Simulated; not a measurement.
Calculated with an electronic-structure code (gas phase, PBE0-D4/def2-TZVP geometries, no zero-point term in ΔE). CBS: MP2 limit from def2 TZ/QZ plus the TZ coupled-cluster correction, frozen cores. DFT in def2-TZVPP. B3LYP here is the variant with VWN-RPA as its local correlation; programs differ in this. Elements past krypton have def2 core potentials. For Se, Zr outer-core shells are correlated without core-valence functions, which leaves a few kJ/mol of doubt a bond. Scalar relativity is left out up to krypton. Each species was taken in one conformer, which may not be the lowest.

Reaction (redistribution): `[OH][Zr]([OH])([OH])[SeH]` + `C[SiH2][SiH](F)Cl` → `[OH][Zr]([OH])([F])[SeH]` + `C[SiH2][SiH](O)Cl`

```tsv
level	ΔE (kcal/mol)	difference from CCSD(T)/CBS
PBE-D4	-4.7	-2.0
r2SCAN-D4	-4.3	-1.6
PBE0-D4	-4.2	-1.5
B3LYP-D4	-3.7	-1.0
ωB97X-V	-4.0	-1.3
ωB97M-V	-3.6	-0.9
B2PLYP	-3.4	-0.7
PBE	-4.6	-1.9
r2SCAN	-4.3	-1.6
PBE0	-4.2	-1.5
B3LYP	-3.6	-0.9
HF/def2-TZVPP	-2.7	0.0
MP2/def2-TZVPP	-2.7	0.0
SCS-MP2/def2-TZVPP	-2.7	0.0
CCSD/def2-TZVPP	-2.8	-0.1
CCSD(T)/def2-TZVPP	-3.0	-0.3
HF/def2-QZVPP	-2.6	0.1
MP2/def2-QZVPP	-2.5	0.2
SCS-MP2/def2-QZVPP	-2.5	0.2
HF/CBS(def2)	-2.6	0.1
MP2/CBS(def2)	-2.4	0.3
CCSD/CBS(def2)	-2.5	0.2
CCSD(T)/CBS	-2.7	0
```

Largest T1 diagnostic among the species: 0.016.

CCSD(T)/CBS has its own doubt, a few kJ/mol and more with outer-core shells, so smaller differences from it don't rank the levels.

Wall times of runs on species here (8 to 12 atoms): PBE-D4/def2-TZVPP single point (4 runs), 2.8 to 3.5 s each; r2SCAN-D4/def2-TZVPP single point (4 runs), 6 to 6.5 s each; MP2/def2-QZVPP single point (4 runs), 21 to 30 s each; CCSD(T)/def2-TZVPP single point (4 runs), 3.1 to 8 min each. They ran on 4 threads of Arm Neoverse V1 or Arm Neoverse V2. The hosts were shared, so the times are rough. The program was a development build.
